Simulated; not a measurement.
A made-up structure of C₂H₅BO, closed shell:

B1  (0.230, 1.245, 0.126)
C2  (-0.103, -0.252, 0.153)
C3  (-0.586, -0.854, 1.279)
O4  (0.080, -1.002, -0.948)
H5  (0.650, 1.738, -0.875)
H6  (0.068, 1.918, 1.107)
H7  (-0.119, -1.950, -0.965)
H8  (0.423, -0.585, -1.754)
H9  (-0.666, -0.122, 2.042)
(Å)

It is relaxed with PBE-D4/def2-SVP and then PBE0-D4/def2-TZVP. Atoms count as bonded within 1.22 times the sum of their covalent radii (H–H: 0.88 Å). The end point is not checked to be a true minimum.

**Question.** Does its bonding change? (A judgement: the text doesn't fix the answer.)

**Answer.** By the calculation: Yes. Formed: B1–O4; broken: C2–O4.

Where it ends: The first stage lowers the energy by 3.78 eV in 36 steps. It ends as C₂H₅BO ([CH][C][BH2][OH2]):
B1  (0.254, 0.873, -0.255)
C2  (-0.102, 0.020, 0.992)
C3  (-0.387, -0.683, 1.934)
O4  (0.099, -0.208, -1.539)
H5  (1.407, 1.203, -0.342)
H6  (-0.547, 1.723, -0.543)
H7  (-0.800, -0.563, -1.504)
H8  (0.689, -0.951, -1.356)
H9  (-0.634, -1.281, 2.780)
(Å)

Labels in which every atom is bracketed show which atoms are joined, not bond orders.

For scale, one of the runs: PBE0-D4/def2-TZVP relaxation, 154 basis functions, launched by `dft run in.yaml --threads 2 --pin off --events-out ev --progress --plain --max-ram 4352MiB`. Hardware: 2 CPU threads of an Arm Neoverse V2, shared host. Wall time about 15 s.
